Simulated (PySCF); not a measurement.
**Electron correlation in Am (americium, neutral)**

[Rn] 5f7 6d2, high-spin 10F determinant (an excited configuration). Calculation: PySCF 2.14, in cc-pVDZ-X2C (9s8p6d4f1g, 100 functions); the spin-free X2C one-electron Hamiltonian (Gaussian nucleus). Frozen: [Xe] 4f14 5d10; 17 electrons correlated.

| level | correlation energy (mhartree) |
| --- | --- |
| CCSD | -447.20 |
| (T) | -14.38 |
| CCSD(T) | -461.58 |

Diagnostics: T1 = 0.0087, D1 = 0.0238, largest double amplitude 0.041.

Question: Is a single reference adequate?

Answer: Yes, within this model without spin-orbit coupling: T1 lies below 0.03 and no double amplitude reaches 0.07.
